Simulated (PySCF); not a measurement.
Al2(mu-OH)2(H)4 (Al₂H₆O₂), SMILES [OH][AlH2].[OH][AlH2] (of the two monomers; the molecule is their bridged dimer), neutral, multiplicity 1.

Geometry optimised at PBE0-D3(BJ)/def2-SVP. A frequency run showed that this geometry is not a minimum. The isomer is the one that the SMILES or the coordinates give; other isomers of the formula were not compared.

Two levels are set side by side: TDA-PBE/def2-SVPD (PySCF) and TDA-LC-ωPBE/def2-SVPD (PySCF). Vertical, same geometry. The lowest singlet is HOMO→LUMO 100 % with PBE and HOMO→LUMO 72 %, HOMO−1→LUMO+3 18 % with the other functional; states are paired by order. Differences are taken from unrounded values.

```json
[
 {"quantity": "lowest singlet excitation (eV)", "TDA-LC-ωPBE": "6.56"},
 {"quantity": "lowest triplet excitation (TDA) (eV)", "TDA-LC-ωPBE": "6.00"},
 {"quantity": "first bright state (f over 0.05) (eV)", "TDA-LC-ωPBE": "7.64"},
 {"quantity": "its oscillator strength", "TDA-LC-ωPBE": "0.06"}
]
```

Question: What does TDA-PBE give, and how far is it from TDA-LC-ωPBE? (An estimate is asked for; the answer gives what the named calculation found.)

Answer: 
| quantity | TDA-PBE | TDA-PBE minus TDA-LC-ωPBE |
|---|---|---|
| lowest singlet excitation (eV) | 4.99 | -1.57 |
| lowest triplet excitation (TDA) (eV) | 4.81 | -1.18 |
| first bright state (f over 0.05) (eV) | 6.98 | -0.66 |
| its oscillator strength | 0.13 | 0.07 |

Functionals without exact exchange tend to place singlet excitations lower, as here. Differences between two approximate levels are no errors against the true value.

Rough cost on one machine, each run with all the roots and properties that it gave: TDA-LC-ωPBE against TDA-PBE about 3 times.
